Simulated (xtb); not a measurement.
FK, charge -1, doublet, at the geometry of the source list (GFN-xTB shapes and energies of metal compounds can be far from the true ones) (a state made from the parent by changing its charge; the spin is typed, not shown lowest).

The xtb input:
```
$ xtb mol.xyz --gfn 2 --chrg -1 --uhf 1 --hess --json

# file mol.xyz
2

K     -0.53980000    -0.44520000    -0.72920000
F      0.53980000     0.44520000     0.72920000
```

Question: What partial charges in atom order does GFN2-xTB in xtb give?

Answer: K1 -0.10, F2 -0.90

Question: Estimate the total energy that GFN2-xTB returns for this input.

Answer: -5.0700 Eh
